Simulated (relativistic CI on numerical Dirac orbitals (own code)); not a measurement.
Method of calculation: Dirac-Coulomb-Breit CI, KLI orbitals optimised for each configuration, QED by a radiative potential, unscaled Slater integrals (own radial code, finite nucleus).

The strongest absorption lines from the ground level of an ion, among the configurations computed and to levels below about 9980 eV (vacuum wavelength in nm, gf): 0.14372 (1.6), 0.19387 (0.73), 0.27103 (3.4), 0.27135 (1.2), 0.27288 (2.5), 0.27969 (0.39), 0.28264 (0.3), 1.0917 (0.52).

(1) Which ion is it?
A. Og CVI
B. Og CIV
C. Og CII
D. Ds XCVI

## Answers

(1) B. Og CIV has 15 electrons and the ground level 3s²3p³ ²P°3/2; the strongest line goes to 3s²3p²3d ²D3/2. The pattern of lines fixes the number of electrons, and along that sequence the line energies rise steadily with the charge (about as its square where n changes within one kind of shell, about linearly where n is kept but much faster in heavy ions where fine structure, which grows about as Z⁴, sets the gap, and irregularly where shells cross), which fixes Z. Configurations outside the model, such as inner-shell arrays, can give stronger lines. At this charge energies of transitions that change n are usually good to better than 1 %, and those within a shell (Δn = 0) to a few per cent.

LS names give the leading component of a level, which can be under half, so a name can repeat, a term be missing and a line seem to break the LS rules.

The calculation behind this took 0.56 s (wall time) on one thread (processor not recorded).
